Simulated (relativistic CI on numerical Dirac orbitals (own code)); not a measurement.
## Level scheme of Rg XXIV

Computed by Dirac-Coulomb-Breit CI, separate exchange-only KLI orbitals for each configuration, a model potential for QED, unscaled Slater integrals (own radial code, finite nucleus).

CI space (outside the closed core [Kr] 4d10 4f14 5p6 5d10): 5s²5f⁸6s², 5s²5f¹⁰, 5s²5f⁹6s, 5s²5f⁸6s6p, 5s²5f⁶6s²6p², 5s²5f⁷6s²7s, 5s5f⁹6s², 5f¹⁰6s². The list is cut by size and lacks configurations that can hold low levels.

The lowest level is 5s²5f⁸6s² ⁵G6, with 34 % of that term; Hund's rules for 5s²5f⁸6s² give ⁷F with J = 6, of which the calculation keeps J, while another term leads.

```
No.  Configuration  Term   J   E (eV)   %  Next component (%)  Lifetime (s)  jj configuration (%)
  1      5s²5f⁸6s²    ⁵G   6   0.0000  34               31 ⁷F                        5f7/2^2 (75)
  2      5s²5f⁸6s²    ⁵D   4   0.8739  27               23 ³F      3.67e+04          5f7/2^2 (83)
  3      5s²5f⁸6s²    ³P   2   2.9315  24               22 ⁵D      1.87e+02          5f7/2^2 (74)
  4      5s²5f⁸6s²    ⁷F   5   4.2925  53               25 ⁵G      6.14e-04  5f5/2^5 5f7/2^3 (78)
  5      5s²5f⁸6s²    ⁷F   3   5.0873  39               25 ⁵D      5.26e-04  5f5/2^5 5f7/2^3 (81)
  6      5s²5f⁸6s²    ⁵D   0   5.0993  32               30 ³P      7.57e+01          5f7/2^2 (46)
  7      5s²5f⁸6s²    ⁷F   6   5.3261  32               19 ³K      3.73e-04  5f5/2^5 5f7/2^3 (66)
  8      5s²5f⁸6s²    ⁷F   1   6.2130  41               36 ⁵D      7.83e-04  5f5/2^5 5f7/2^3 (74)
  9      5s²5f⁸6s²    ³H   4   6.8844  22               19 ⁵D      3.87e-04  5f5/2^5 5f7/2^3 (75)
 10      5s²5f⁸6s²    ⁵L  10   7.5831  39               38 ³M                5f5/2^5 5f7/2^3 (92)
 11      5s²5f⁸6s²    ³I   7   7.6549  25               21 ⁵H      9.26e-04  5f5/2^5 5f7/2^3 (96)
 12      5s²5f⁸6s²    ⁵H   5   8.4407  19               16 ³H      4.62e-04  5f5/2^5 5f7/2^3 (87)
 13      5s²5f⁸6s²    ³K   8   8.5296  31               21 ⁵I      1.94e-01  5f5/2^5 5f7/2^3 (91)
 14      5s²5f⁸6s²    ⁵G   3   8.9588  20               19 ³G      6.02e-04  5f5/2^5 5f7/2^3 (85)
 15      5s²5f⁸6s²    ⁵K   9   8.9789  26               25 ⁵L      5.48e-02  5f5/2^5 5f7/2^3 (87)
 16      5s²5f⁸6s²    ⁵G   5   9.3109  22               21 ³H      3.72e-04  5f5/2^5 5f7/2^3 (94)
 17      5s²5f⁸6s²    ³H   6   9.3185  25               16 ³I      3.94e-03  5f5/2^5 5f7/2^3 (88)
 18      5s²5f⁸6s²    ³F   2   9.5652  35               27 ⁵G      6.48e-04  5f5/2^5 5f7/2^3 (65)
 19      5s²5f⁸6s²    ⁷F   4   9.7660  45               20 ⁵D      2.02e-04  5f5/2^4 5f7/2^4 (69)
 20      5s²5f⁸6s²    ³I   7  10.1067  28               21 ³K      6.67e-03  5f5/2^5 5f7/2^3 (91)
 21      5s²5f⁸6s²    ⁷F   2  10.1551  29               13 ⁵G      2.81e-04  5f5/2^4 5f7/2^4 (48)
 22      5s²5f⁸6s²    ⁵D   3  10.8779  31               16 ⁵P      9.90e-04  5f5/2^5 5f7/2^3 (82)
 23      5s²5f⁸6s²    ⁵F   4  11.0318  25               20 ⁵D      1.15e-03  5f5/2^5 5f7/2^3 (58)
 24      5s²5f⁸6s²    ³H   6  11.0832  19               14 ⁵H      3.37e-04  5f5/2^5 5f7/2^3 (55)
 25      5s²5f⁸6s²    ⁵P   2  11.1645  19               16 ³P      5.75e-04  5f5/2^5 5f7/2^3 (74)
 26      5s²5f⁸6s²    ³H   4  11.5095  34               18 ¹G      3.63e-03  5f5/2^5 5f7/2^3 (83)
 27      5s²5f⁸6s²    ³H   5  11.6342  24               19 ⁷F      2.91e-04  5f5/2^4 5f7/2^4 (47)
 28      5s²5f⁸6s²    ⁷F   0  11.6680  46               26 ³P      1.53e-04  5f5/2^4 5f7/2^4 (66)
 29      5s²5f⁸6s²    ³K   8  11.7880  33               25 ⁵K      1.05e-02  5f5/2^5 5f7/2^3 (82)
 30      5s²5f⁸6s²    ³H   6  11.9516  22               22 ⁵G      3.15e-04  5f5/2^4 5f7/2^4 (53)
```

Energies count from the lowest computed level; lifetimes are radiative, by E1, M1, E2, M2 decay to levels of this space only; some are left blank where a channel outside the calculation adds to the decay or the decay crosses a small, uncertain gap. Filled j subshells are mostly left out of the jj labels.

The mean weight of the leading LS term, summed over parents, in these 30 levels is 30 %, and that of the leading jj configuration (from the same eigenvectors) 75 %, so jj coupling describes them better and the LS labels are nominal.

At this charge energies of transitions that change n are usually good to better than 1 %, and those within a shell (Δn = 0) to a few per cent. Terms inside the open d or f shell come out 10 to 20 % too wide with unscaled integrals.

LS names give the leading component of a level, which can be under half, so a name can repeat, a term be missing and a line seem to break the LS rules.

The run behind this took 21 s on one thread (processor not recorded).
